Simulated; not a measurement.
A set of 12 reactions (atomization), with CCSD(T)/CBS values in kJ/mol:

| reaction | ΔE |
| --- | --- |
| `C=NC#CC` → 4 C• + 5 H• + N• | 4246.9 |
| `CCC[SiH2]Cl` → 3 C• + Cl• + 9 H• + Si• | 5160.5 |
| `[CH3][Ge]([F])[SH]`• → C• + F• + Ge• + 4 H• + S• | 2661.2 |
| `BBCl` → 2 B• + Cl• + 3 H• | 1937.4 |
| `[F][Al]([F])[SH]` → Al• + 2 F• + H• + S• | 1909.3 |
| `[NH2][InH][Cl]` → Cl• + 3 H• + In• + N• | 1634.6 |
| `C[SiH]1PS1` → C• + 5 H• + P• + S• + Si• | 2990.9 |
| `O=C1OCC(F)O1` → 3 C• + F• + 3 H• + 3 O• | 4484.1 |
| `O=C(O)c1cccc(Br)c1` → Br• + 7 C• + 5 H• + 2 O• | 7189.8 |
| `C[SiH2]BS` → B• + C• + 7 H• + S• + Si• | 3712.6 |
| `CC[AsH]C` → As• + 3 C• + 9 H• | 4642.1 |
| `C[Se]CO` → 2 C• + 6 H• + O• + Se• | 3568.0 |

Isolated molecules relaxed with PBE0-D4/def2-TZVP; ΔE leaves out vibrations. CCSD(T)/CBS is the MP2 limit (def2-TZVPP, def2-QZVPP) plus CCSD(T) − MP2 in def2-TZVPP, frozen cores. This one scheme is used for every species, atoms too. Functionals use def2-TZVPP. No spin–orbit coupling; open shells (•) take unrestricted orbitals. Spin–orbit coupling would lower the free atoms: a little for Al, B, C, Cl, F, O, S, Si; clearly for Br, Ge, Se; strongly for In. Elements past krypton have def2 core potentials. For As, Br, Ge, In, Se outer-core shells are correlated without core-valence functions, so the limit isn't a true one: a few kJ/mol of doubt a bond, and 10 to 20 or more in all where bonds break to atoms. Scalar relativity is left out up to krypton. Each species was taken in one conformer, which may not be the lowest.

Give the mean, mean absolute and largest difference (level minus CCSD(T)/CBS, kJ/mol) for: PBE-D4, r2SCAN-D4, PBE0-D4, ωB97X-V, ωB97M-V, PBE, PBE0, MP2/def2-TZVPP, SCS-MP2/def2-TZVPP, CCSD/def2-TZVPP, CCSD(T)/def2-TZVPP, MP2/def2-QZVPP, HF/CBS(def2), MP2/CBS(def2). (Estimate.)

The calculation gave: 
```
             level     mean  mean absolute  largest
            PBE-D4     96.9           97.7    362.4
         r2SCAN-D4     23.9           28.7     96.8
           PBE0-D4     22.9           37.4    150.2
           ωB97X-V     15.3           19.1     36.7
           ωB97M-V     14.6           19.1     36.1
               PBE     76.4           80.3    314.1
              PBE0      5.6           33.9    109.1
    MP2/def2-TZVPP    -22.5           51.5     99.3
SCS-MP2/def2-TZVPP    -52.7           52.7    -81.3
   CCSD/def2-TZVPP   -158.2          158.2   -359.4
CCSD(T)/def2-TZVPP    -95.9           95.9   -189.5
    MP2/def2-QZVPP     34.0           50.3    209.9
      HF/CBS(def2)  -1009.0         1009.0  -2085.1
     MP2/CBS(def2)     73.4           73.4    288.8
```

The largest T1 diagnostic in the set is 0.018, for Al• (customary mark 0.045).

CCSD(T)/CBS is a level of theory with its own doubt, and the functionals carry their triple-zeta basis error, so these figures describe this set and don't rank the functionals.

Wall times of runs on species here (5 to 15 atoms): PBE-D4/def2-TZVPP single point (12 runs), 0.9 to 11 s each on 2 to 5 threads, plus one NVIDIA H100 GPU for one of the runs; wB97X-V/def2-TZVPP single point (12 runs), 2.8 to 17 s each on 2 to 5 threads, plus one NVIDIA H100 GPU for one of the runs; MP2/def2-QZVPP single point (12 runs), 5.5 to 59 s each on 2 to 5 threads, plus one NVIDIA H100 GPU for one of the runs; PBE0-D4/def2-TZVP vibrational analysis (10 runs), 26 s to 6.1 min each on 2 to 5 threads, plus one NVIDIA H100 GPU for one of the runs. They ran on various AMD EPYC, Arm Neoverse and Intel Xeon processors (where recorded). Some hosts and some GPUs were shared, so the times are rough. The program was a development build.
